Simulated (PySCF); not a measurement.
## Astatine: a sound run and one with changed settings

Sound run: At [Xe] 4f14 5d10 6s2 6p5, At⁺ [Xe] 4f14 5d10 6s2 6p4. Calculation: PySCF 2.14, in aug-cc-pVDZ-PP with ECP60MDF (5s4p3d, 32 functions); scalar relativity through the core potential. The sound run starts from symmetry-adapted Hartree-Fock orbitals and uses a fine grid where one is needed.

Changed run: 26 angular points. This setting is unsound on purpose.

```json
{"species": "At", "method": "UHF", "sound run (hartree)": "-261.35431", "changed run (hartree)": "-261.35431", "converged": "yes"}
{"species": "At", "method": "PBE", "sound run (hartree)": "-262.48241", "changed run (hartree)": "-262.48243", "converged": "yes"}
{"species": "At", "method": "TPSS", "sound run (hartree)": "-262.38090", "changed run (hartree)": "-262.38090", "converged": "yes"}
{"species": "At⁺", "method": "UHF", "sound run (hartree)": "-261.02256", "changed run (hartree)": "-261.02256", "converged": "yes"}
{"species": "At⁺", "method": "PBE", "sound run (hartree)": "-262.11562", "changed run (hartree)": "-262.11566", "converged": "yes"}
{"species": "At⁺", "method": "TPSS", "sound run (hartree)": "-262.01425", "changed run (hartree)": "-262.01426", "converged": "yes"}
```

Ionisation energy of At:

```csv
method,sound run (eV),changed run (eV)
UHF,9.027,9.027
PBE,9.981,9.980
TPSS,9.977,9.977
```

A coarse angular grid integrates products of high-l functions wrongly, so density functionals can shift, and the SCF can exploit the error; Hartree-Fock and MP2 need no grid.

For comparison, NIST gives 9.318 eV between the lowest levels.

Run times: 16 of the runs behind this (PySCF) took 0.01 to 0.99 s of wall time each (median 0.08 s), on one thread of Arm Neoverse V2. The hosts were shared with other jobs, which can slow a run. Work shared with other runs, such as the integrals, isn't counted.
